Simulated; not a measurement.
A nudged elastic band was laid between two geometries of FGe2H5 + H2 (10 atoms, charge 0, multiplicity 1).

Level of theory: RKS PBE-D4/def2-SVP.

- movable images: 7
- climbing image: yes
- spring: 5.0 eV/Å²
- optimiser: quadratic models (default)
- start path: through a guess of the saddle point
- force threshold: 0.05 eV/Å
- iteration limit: 60
- end points: relaxed

Initial state:

```xyz
10
Properties=species:S:1:pos:R:3
Ge 0.224 0.018 0.244
Ge 0.350 0.002 2.679
H -1.063 -0.180 3.294
H 1.253 -1.169 3.141
H 0.950 1.339 3.183
F 1.900 0.115 -0.319
H -0.493 1.266 -0.343
H -0.356 -1.289 -0.364
H -3.005 0.142 0.458
H -2.942 -0.245 1.119
```

Final state:

```xyz
10
Properties=species:S:1:pos:R:3
Ge -0.534 0.223 -0.784
Ge -0.159 -0.237 3.334
H -0.630 -0.630 4.761
H 1.080 -1.079 2.960
H 0.175 1.271 3.309
F 0.711 0.547 0.433
H 0.036 0.761 -2.120
H -0.741 -1.310 -0.809
H -1.802 0.990 -0.338
H -1.316 -0.536 2.346
```

Task: What changes between the two ends?

Result: Bonds broken: Ge1–Ge2, H9–H10. Bonds formed: Ge1–H9, Ge2–H10. FGe2H5 + H2 becomes FGeH3 + GeH4.

Task: What energy profile does the band end with?

Result: The run converged. The highest image is number 3 of 0 to 8, 54.1 kcal/mol above the first end and 53.9 kcal/mol above the last; the last end lies 0.1 kcal/mol above the first. Neighbouring images differ by up to 1.8 eV, so the band resolves the path poorly. A vibrational analysis at the climbing image gives one clearly imaginary mode, 1239i cm⁻¹: a first-order saddle point. The orbitals stay closed-shell, which can raise the energy where a bond breaks towards radicals; this wasn't checked here.

```csv
image,path coordinate (Å),energy (kcal/mol),Ge1–Ge2 (Å),H9–H10 (Å),Ge1–H9 (Å)
0,0.00,0.0,2.44,0.77,3.24
1,0.82,1.2,2.44,0.77,2.80
2,1.65,12.6,2.49,0.79,2.27
3,2.47,54.1,2.77,1.24,1.79
4,3.45,20.5,3.31,1.73,1.58
5,4.43,3.4,3.83,1.98,1.55
6,5.41,0.3,4.29,2.70,1.55
7,6.39,0.2,4.29,2.95,1.55
8,7.36,0.1,4.16,3.13,1.55
```

Task: What is the geometry of the highest image?

Result: 
```xyz
10
Properties=species:S:1:pos:R:3
Ge -0.408 0.039 -0.014
Ge -0.011 -0.025 2.728
H -1.167 -0.141 3.770
H 0.916 -1.254 2.865
H 0.745 1.302 2.958
F 1.389 0.176 0.261
H -0.680 1.438 -0.596
H -0.464 -1.352 -0.669
H -2.137 -0.109 0.409
H -1.364 -0.074 1.380
```

Time of the run: 2.2 min on 4 threads of Arm Neoverse V1 (shared host), peak memory 0.17 GiB.
